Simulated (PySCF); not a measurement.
Fine-structure interval along the 9-electron series

Calculated with PySCF 2.14 and a two-component X2C-1e Hamiltonian (Gaussian nucleus, no Breit or QED terms), each ion in its own even-tempered basis scaled to its charge; GMP2 freezes nothing and drops the highest virtual spinors. Values in cm⁻¹.

```csv
ion,configuration,GHF (screened spin-orbit),GMP2 (screened spin-orbit),GHF (bare spin-orbit)
Es⁹⁰⁺,[He] 2s2 2p5,46027000,46030000,47250000
Fm⁹¹⁺,[He] 2s2 2p5,48472000,48475000,49757000
Md⁹²⁺,[He] 2s2 2p5,51041000,51045000,52392000
```

Between Z = 99 and Z = 101 the GHF (bare spin-orbit) value grows as Z to the power 5.16.
